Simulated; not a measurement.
**A relaxation, step by step**

C₃H₁₇NOSi₃, closed shell, PBE0-D4/def2-TZVP. Settings:

```yaml
hamiltonian: {xc: pbe0, dispersion: d4}
relax: {f_tol: 0.005, max_steps: 200}
```

Start, a step off a saddle point along its unstable mode:

| atom | x (Å) | y (Å) | z (Å) |
| --- | --- | --- | --- |
| Si1 | -0.4815 | -0.1488 | -0.1309 |
| C2 | -0.5236 | -1.5807 | 1.7750 |
| C3 | 0.0585 | -1.7228 | -1.0346 |
| C4 | -2.0891 | 0.1625 | -1.0118 |
| N5 | 0.9114 | 0.8322 | -0.2236 |
| Si6 | 2.4763 | 0.2581 | -0.6916 |
| Si7 | 0.6946 | 2.5160 | 0.2371 |
| H8 | -0.8332 | -0.5932 | 1.6920 |
| O9 | -1.0635 | 0.9535 | 1.3308 |
| H10 | -1.1176 | -2.3355 | 1.2376 |
| H11 | 0.5477 | -1.8381 | 1.6537 |
| H12 | -0.7851 | -1.5854 | 2.8417 |
| H13 | -0.7531 | -2.4528 | -1.0985 |
| H14 | 0.2744 | -1.4019 | -2.0615 |
| H15 | 0.9425 | -2.2448 | -0.6616 |
| H16 | -2.9100 | -0.3921 | -0.5451 |
| H17 | -2.0039 | -0.1903 | -2.0439 |
| H18 | -2.3461 | 1.2241 | -1.0162 |
| H19 | 2.5597 | -0.0818 | -2.1369 |
| H20 | 2.8392 | -0.9590 | 0.0817 |
| H21 | 3.4566 | 1.3119 | -0.3900 |
| H22 | 0.9949 | 2.8046 | 1.6507 |
| H23 | -0.5914 | 3.0695 | -0.1977 |
| H24 | 1.7423 | 3.2463 | -0.5772 |
| H25 | -2.0003 | 1.1485 | 1.3209 |

```tsv
step	energy less the last (meV)	largest force component (eV/Å)
1	2867.4	4.134
6	573.9	0.760
11	54.3	0.227
16	43.3	0.029
21	39.8	0.128
26	32.7	0.211
31	20.3	0.459
36 (rejected trial)	23.7	0.556
41	9.5	0.042
46	6.4	0.054
51	4.3	0.057
56	2.4	0.066
61	0.5	0.031
66	0.1	0.011
71	0.0	0.003
72	0.0	0.002
```

Step 71, positions (Å) and forces (eV/Å):

| atom | x | y | z | Fx | Fy | Fz |
| --- | --- | --- | --- | --- | --- | --- |
| Si1 | -0.962 | 0.005 | -0.751 | 0.000 | 0.000 | 0.001 |
| C2 | 0.513 | -1.451 | 2.870 | 0.000 | -0.003 | 0.001 |
| C3 | -0.723 | -1.746 | -1.316 | 0.000 | 0.000 | 0.000 |
| C4 | -1.725 | 1.079 | -2.069 | 0.000 | 0.000 | 0.000 |
| N5 | 0.583 | 0.672 | -0.289 | -0.001 | 0.001 | 0.000 |
| Si6 | 2.084 | -0.088 | -0.700 | 0.000 | 0.000 | 0.000 |
| Si7 | 0.651 | 2.157 | 0.598 | 0.000 | 0.000 | 0.000 |
| H8 | -0.418 | -1.151 | 2.389 | -0.001 | 0.000 | 0.000 |
| O9 | -1.970 | -0.076 | 0.555 | 0.000 | 0.001 | -0.001 |
| H10 | 1.031 | -2.177 | 2.244 | 0.000 | 0.000 | 0.000 |
| H11 | 1.149 | -0.576 | 3.007 | 0.001 | 0.001 | 0.000 |
| H12 | 0.300 | -1.898 | 3.841 | 0.000 | 0.001 | -0.001 |
| H13 | -1.681 | -2.157 | -1.646 | 0.000 | 0.000 | 0.000 |
| H14 | -0.023 | -1.820 | -2.153 | 0.000 | 0.000 | 0.000 |
| H15 | -0.352 | -2.373 | -0.502 | 0.000 | 0.000 | 0.000 |
| H16 | -2.704 | 0.699 | -2.372 | 0.000 | 0.000 | 0.000 |
| H17 | -1.084 | 1.114 | -2.954 | 0.000 | 0.000 | 0.000 |
| H18 | -1.857 | 2.108 | -1.719 | 0.000 | 0.000 | 0.000 |
| H19 | 2.245 | -0.224 | -2.174 | 0.000 | 0.000 | 0.000 |
| H20 | 2.220 | -1.441 | -0.101 | 0.000 | 0.000 | 0.000 |
| H21 | 3.176 | 0.779 | -0.179 | 0.000 | 0.000 | 0.000 |
| H22 | 1.265 | 1.981 | 1.941 | 0.000 | 0.000 | 0.000 |
| H23 | -0.742 | 2.654 | 0.777 | 0.000 | 0.000 | 0.000 |
| H24 | 1.425 | 3.199 | -0.128 | 0.000 | 0.000 | 0.000 |
| H25 | -2.402 | 0.732 | 0.832 | 0.000 | -0.001 | 0.000 |

Last step (72):

Si1  (-0.962, 0.005, -0.752)
C2  (0.514, -1.450, 2.871)
C3  (-0.723, -1.746, -1.320)
C4  (-1.726, 1.081, -2.068)
N5  (0.583, 0.671, -0.289)
Si6  (2.083, -0.090, -0.698)
Si7  (0.651, 2.156, 0.598)
H8  (-0.416, -1.152, 2.389)
O9  (-1.971, -0.079, 0.553)
H10  (1.031, -2.181, 2.249)
H11  (1.152, -0.575, 3.001)
H12  (0.301, -1.891, 3.845)
H13  (-1.681, -2.156, -1.650)
H14  (-0.024, -1.818, -2.157)
H15  (-0.352, -2.373, -0.507)
H16  (-2.704, 0.700, -2.372)
H17  (-1.085, 1.117, -2.953)
H18  (-1.858, 2.109, -1.717)
H19  (2.245, -0.228, -2.172)
H20  (2.220, -1.442, -0.097)
H21  (3.175, 0.778, -0.178)
H22  (1.265, 1.981, 1.940)
H23  (-0.743, 2.653, 0.778)
H24  (1.423, 3.199, -0.129)
H25  (-2.400, 0.730, 0.834)
(Å)

Time: 4.4 min of wall clock on 4 CPU threads of an AMD EPYC 7R13 and a share of one NVIDIA H100; the host was shared. Peak host memory: 1.1 GiB.
